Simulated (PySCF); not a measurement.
NICS in rings of unrelated molecules.

Probes without a nucleus sit at each ring's centroid and 1 Å off its mean plane on both sides; NICS is minus the shielding there, NICSzz its component along the normal. Level: GIAO PBE0/pcSseg-1 (PySCF, non-relativistic, gas phase) on the PBE0-D3(BJ)/def2-SVP geometries, one conformer each. Atom numbers follow the mapped SMILES.

Task: Order these rings by mean NICS(1)zz, lowest (most negative) first (ppm).
A. ring C2–C3–C4–C5–N6–C7 in `[NH2:1][c:2]1[cH:3][cH:4][cH:5][n:6][cH:7]1`
B. ring C2–C3–C5 in `[BH2:1][CH:2]1[C:3]([Cl:4])=[C:5]1[Cl:6]`
C. ring C2–C3–C4 in `[CH2:1]=[C:2]1[CH:3]=[C:4]1[F:5]`

Result: A (-25.5), B (-10.5), C (-8.0).

```json
{"SMILES": "Nc1cccnc1", "ring": "6-membered ring with N; formal bonds all aromatic", "NICS(0)": "-7.4", "NICS(1)": "-10.3", "NICS(1)zz": "-25.5", "HOMA": "0.97", "rms pucker (Å)": "0.00", "ring atoms with four or more neighbours": "0"}
{"SMILES": "BC1C(Cl)=C1Cl", "ring": "3-membered carbocycle; formal bonds 1 double, 2 single", "NICS(0)": "-30.5", "NICS(1)": "-3.8", "NICS(1)zz": "-10.5", "HOMA": "–", "rms pucker (Å)": "0.00", "ring atoms with four or more neighbours": "1"}
{"SMILES": "C=C1C=C1F", "ring": "3-membered carbocycle; formal bonds 1 double, 2 single", "NICS(0)": "-28.0", "NICS(1)": "-6.3", "NICS(1)zz": "-8.0", "HOMA": "-0.20", "rms pucker (Å)": "0.00", "ring atoms with four or more neighbours": "0"}
```

NICS(0) gives another order. The isotropic NICS(1) gives another order. HOMA uses Krygowski's 1993 parameters; it is left out where a ring has a four-coordinate atom, a triple bond, no multiple bond or a kind of bond without parameters. NICS(1) and NICS(1)zz are means over the two faces.

Time and hardware: 3 timed runs behind this (PBE0/pcSseg-1 NMR shielding; inputs of 8 to 13 atoms) needed 11 to 12 s of wall time each, on one thread of Intel Xeon Platinum 8259CL (where recorded). Some hosts were shared with other jobs, which can slow a run.
